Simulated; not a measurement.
HfCp*H3 (C10H18Hf). Charge 0, multiplicity 3. Geometry PBE-D4/def2-SVP, that of the neutral singlet.

```
atom    x (Å)    y (Å)    z (Å)
 Hf1   0.5355   1.7780   0.1133
  C2   1.9638  -1.1543   1.5496
  C3   0.8515  -0.6220   0.6929
  C4  -0.4643  -0.2568   1.1399
  C5  -0.9106  -0.1997   2.5708
  C6  -1.2616   0.0595  -0.0099
  C7  -2.7244   0.3965  -0.0242
  C8  -0.4357  -0.1119  -1.1780
  C9  -0.8993   0.0637  -2.5947
 C10   0.8640  -0.5317  -0.7431
 C11   2.0472  -0.8321  -1.6155
 H12   1.9016  -2.2627   1.6221
 H13   1.9228  -0.7492   2.5783
 H14   2.9601  -0.9047   1.1372
 H15  -1.7811   0.4718   2.7027
 H16  -0.1016   0.1589   3.2396
 H17  -1.2080  -1.2072   2.9357
 H18  -2.9742   1.1301  -0.8157
 H19  -3.3325  -0.5146  -0.2182
 H20  -3.0580   0.8260   0.9392
 H21  -1.5583   0.9482  -2.7101
 H22  -1.4847  -0.8216  -2.9287
 H23  -0.0500   0.1913  -3.2924
 H24   1.9363  -0.3898  -2.6242
 H25   2.1807  -1.9297  -1.7387
 H26   2.9910  -0.4420  -1.1803
 H27  -0.9381   2.7615   0.7390
 H28   1.0580   2.3121  -1.6111
 H29   1.9698   1.8324   1.3246
```

In the def2 sets Hf takes a core potential; there is no spin–orbit coupling. Single mean-field runs in def2-TZVP are fitted with def2-universal-jkfit. At PBE-D4/def2-TZVP an occupied level of the charge 0 triplet lies above an empty one (by up to 0.06 eV), so this SCF solution is probably not the lowest. At PBE-D4/def2-TZVP, r2SCAN-D4/def2-TZVP the gap within one spin of the charge 0 triplet nearly closes, so an electron or hole may be smeared out by delocalisation error. At PBE0-D4/def2-TZVP a singlet of charge 0 lies 3.98 eV below the triplet at the same geometry.

**Question.** Estimate the α-spin orbital energies around the gap (eV) with PBE-D4/def2-TZVP, r2SCAN-D4/def2-TZVP, PBE0-D4/def2-TZVP.

**Answer.** 
| orbital | PBE-D4/def2-TZVP | r2SCAN-D4/def2-TZVP | PBE0-D4/def2-TZVP |
| --- | --- | --- | --- |
| HOMO−5 | -7.26 | -7.38 | -7.88 |
| HOMO−4 | -6.42 | -6.68 | -7.86 |
| HOMO−3 | -6.22 | -6.47 | -7.32 |
| HOMO−2 | -6.05 | -6.27 | -6.92 |
| HOMO−1 | -5.86 | -6.04 | -6.78 |
| HOMO | -2.21 | -2.31 | -2.81 |
| LUMO | -1.93 | -1.67 | -0.97 |
| LUMO+1 | -1.50 | -1.10 | -0.37 |
| LUMO+2 | -0.05 | 0.05 | 0.56 |
| LUMO+3 | 0.01 | 0.24 | 0.70 |
| LUMO+4 | 0.07 | 0.55 | 0.90 |
| LUMO+5 | 0.18 | 0.59 | 0.94 |
| β HOMO | -5.61 | -5.77 | -6.47 |
| β LUMO | -5.67 | -5.66 | -5.14 |

Wall-clock times with 29 atoms in the input: PBE-D4/def2-TZVP single point, 9 s; PBE0-D4/def2-TZVP single point, 11 s; r2SCAN-D4/def2-TZVP single point, 18 s. They ran on one NVIDIA H100 GPU, with 2 threads of AMD EPYC 7R13. Launch command: `dft run in.yaml --threads 2 --pin off --events-out ev --progress --plain --max-ram 22528MiB --backend cuda --devices 0, --max-vram 18GiB`. This isn't a like-for-like benchmark. The hosts and some GPUs were shared, and the program was a development build.
